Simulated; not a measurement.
Consider the formal exchange of groups at the Si–Cl bond: `B[SiH](F)Cl` + `[SeH]C1CO1` → `B[SiH](F)[SeH]` + `ClC1CO1`.

Isolated molecules relaxed with PBE0-D4/def2-TZVP; ΔE leaves out vibrations. CBS: MP2 limit from def2 TZ/QZ plus the TZ coupled-cluster correction, frozen cores. DFT in def2-TZVPP. For Se outer-core shells are correlated without core-valence functions, which leaves a few kJ/mol of doubt a bond. Scalar relativity is left out up to krypton. Each species was taken in one conformer, which may not be the lowest. Close contacts that the SMILES don't draw, and that count in the energies: Se···B 2.25 Å in `B[SiH](F)[SeH]`.

| level | ΔE (kJ/mol) |
| --- | --- |
| PBE0 | 7.8 |
| CCSD/def2-TZVPP | 38.8 |
| HF/CBS(def2) | 88.7 |
| CCSD/CBS(def2) | 38.4 |

(1) What does CCSD(T)/CBS give? (Best estimate.)

Largest T1 diagnostic among the species: 0.011.

Results:

(1) Computed: +28.0 kJ/mol. The listed levels differ from it by -20.2, 10.8, 60.7, 10.4 kJ/mol.

In def2-TZVPP, CCSD(T) changes the Hartree–Fock value by −58.9 kJ/mol (the triples alone add −10.4 kJ/mol) and MP2 changes it by −63.6 kJ/mol. From PBE to PBE0 (25 % exact exchange), in def2-TZVPP and without D4, ΔE moves by +13.2 kJ/mol.

CCSD(T)/CBS has its own doubt, a few kJ/mol and more with outer-core shells, so smaller differences from it don't rank the levels.

Wall-clock times of runs on species here (7 to 8 atoms): PBE0-D4/def2-TZVPP single point (4 runs), 1.5 to 2.9 s each; PBE0-D4/def2-TZVP vibrational analysis (3 runs), 45 to 67 s each. They ran on 2 to 4 threads of various AMD EPYC and Arm Neoverse processors (where recorded). Some hosts were shared with other jobs. The program was a development build.
